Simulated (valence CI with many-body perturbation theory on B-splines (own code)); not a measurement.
**Hyperfine factors and g values of Hs26+**

Computed by valence CI with perturbative core correlation (CI+MBPT): four valence electrons over a frozen Dirac-Fock core [Xe] 4f14 5d10, radial functions for each j: 7 s, 7 p, 7 d, 7 f, 4 g, 2 h, with the one-electron correlation potential Σ1, the two-electron term Σ2, the three-electron term Σ3, Breit, model QED; selected CI, second order for the rest, scaled by the run's own slope (own B-spline code, finite nucleus).

The last digits are not significant, and no measured levels were compared; by estimate large intervals hold to a few tenths of a per cent, small ones and those within an open d or f shell to about a per cent. The start configuration was taken from a lighter ion of the sequence.

A/g_I is the dipole constant over the nuclear g factor μ/I (μ in nuclear magnetons, uniformly magnetised nucleus), B/Q the quadrupole constant per barn. Both hold the static response of the core; the bare values leave it out. Large factors of s and p1/2 electrons are usually good to 5 to 10 %; those of open d and f shells near neutrality can be off by tens of per cent, and small factors of p3/2, d and f electrons come from cancelling terms and can be off by a factor of two or in sign, in half-filled shells by more. B is blank for J = 1/2, where it vanishes, and for nearly pure S terms. Energies count from the lowest level. Levels with J = 0 are left out.

Levels are named by their leading jj configuration (3d3/2^4 stands for four electrons in 3d with j = 3/2), which in mixed levels can hold well under half, so a name can repeat and another be missing. Letters in brackets count levels of one name in rising energy.

| Level | E (cm⁻¹) | g | A/g_I (MHz) | A/g_I bare | B/Q (MHz/b) | B/Q bare |
| --- | --- | --- | --- | --- | --- | --- |
| (5f5/2^3 6s) J=4 | 0.0 | 0.666 | -134000 | -128000 | 974 | 807 |
| (5f5/2^3 6s) J=5 | 11449 | 0.944 | 123000 | 117000 | 714 | 583 |
| (5f5/2^2 6s^2) J=4 | 11773 | 0.837 | 3730 | 4040 | 5240 | 4140 |
| (5f5/2^2 6s^2) J=2 | 25884 | 0.776 | 3860 | 3770 | -2980 | -2300 |
| (5f5/2^3 6s) J=1 | 26887 | 0.363 | -340000 | -324000 | -173 | -144 |
| (5f5/2^3 6s) J=2 [a] | 31720 | 1.158 | 307000 | 292000 | 880 | 633 |
| (5f5/2^4) J=4 | 35617 | 0.742 | 5820 | 4630 | -3560 | -2640 |
| (5f5/2^3 6s) J=2 [b] | 41300 | 0.541 | -205000 | -195000 | -926 | -703 |
| (5f5/2^3 6s) J=3 | 48072 | 1.049 | 204000 | 194000 | 981 | 755 |
| (5f5/2^2 5f7/2 6s) J=6 [a] | 49342 | 1.070 | 92900 | 88900 | 2300 | 1570 |
| (5f5/2^2 5f7/2 6s) J=5 [a] | 52747 | 0.949 | -50800 | -47600 | 1190 | 760 |
| (5f5/2^4) J=2 | 54704 | 0.860 | 4730 | 4730 | 3540 | 2730 |
| (5f5/2 5f7/2 6s^2) J=5 | 61459 | 1.026 | 2840 | 3360 | 6230 | 4580 |
| (5f5/2^2 5f7/2 6s) J=4 [a] | 63490 | 0.970 | -67800 | -63500 | -2570 | -2040 |
| (5f5/2^2 5f7/2 6s) J=2 [a] | 66204 | 1.369 | 156000 | 150000 | -2830 | -2300 |
| (5f5/2^2 5f7/2 6s) J=3 [a] | 67121 | 1.099 | 67800 | 65200 | -4390 | -3390 |
| (5f5/2^2 5f7/2 6s) J=5 [b] | 68900 | 1.062 | 97800 | 93600 | -1510 | -1160 |
| (5f5/2^2 5f7/2 6s) J=7 [a] | 69844 | 1.110 | 83400 | 80200 | 5800 | 4060 |
| (5f5/2 5f7/2 6s^2) J=3 | 69955 | 1.082 | 2570 | 3130 | -1840 | -1540 |
| (5f5/2 5f7/2 6s^2) J=4 | 70030 | 1.066 | 2720 | 3380 | 935 | 539 |
| (5f5/2^3 5f7/2) J=5 [a] | 73206 | 0.939 | 3590 | 3620 | -2050 | -1570 |
| (5f5/2^2 5f7/2 6s) J=1 [a] | 77283 | 1.008 | -234000 | -221000 | -2250 | -1660 |
| (5f5/2^2 5f7/2 6s) J=6 [b] | 77537 | 0.934 | -72900 | -68600 | 6460 | 4710 |
| (5f5/2^2 5f7/2 6s) J=4 [b] | 78111 | 1.147 | 119000 | 114000 | -1750 | -1470 |
| (5f5/2^2 5f7/2 6s) J=2 [b] | 79069 | 1.120 | 32700 | 32000 | -585 | -429 |
| (5f5/2^2 5f7/2 6s) J=3 [b] | 81305 | 1.013 | 23000 | 22400 | 361 | 274 |
| (5f5/2^2 5f7/2 6s) J=4 [c] | 81745 | 1.111 | 124000 | 119000 | 821 | 580 |
| (5f5/2^2 5f7/2 6s) J=8 | 83422 | 1.129 | 89000 | 85600 | 9550 | 6730 |
| (5f5/2^3 5f7/2) J=4 [a] | 85361 | 0.974 | 3230 | 3840 | -4220 | -3080 |
| (5f5/2 5f7/2 6s^2) J=6 | 86405 | 1.045 | 2690 | 3450 | 7300 | 5290 |
| (5f5/2^2 5f7/2 6s) J=3 [c] | 87241 | 1.060 | -6130 | -4960 | 397 | 191 |
| (5f5/2^3 5f7/2) J=1 [a] | 87243 | 0.226 | 12300 | 8750 | 909 | 646 |
| (5f5/2 5f7/2 6s^2) J=2 | 89170 | 1.181 | 2000 | 2790 | -2810 | -2280 |
| (5f5/2^3 5f7/2) J=6 [a] | 90036 | 1.019 | 2830 | 3500 | 4320 | 3080 |
| (5f5/2^2 5f7/2 6s) J=2 [c] | 90774 | 1.144 | 84400 | 81200 | -211 | -167 |
| (5f5/2^2 5f7/2 6s) J=7 [b] | 91020 | 0.957 | -68600 | -64300 | 11100 | 8090 |
| (5f5/2^2 5f7/2 6s) J=1 [b] | 92654 | 1.307 | -1890 | 83.0 | -1250 | -982 |
| (5f5/2^2 5f7/2 6s) J=6 [c] | 93547 | 1.148 | 112000 | 107000 | 3660 | 2390 |

Cost: the run behind this took 4.9 min on one thread of Intel Xeon at 2.3 GHz. The host was shared, so the time is rough.
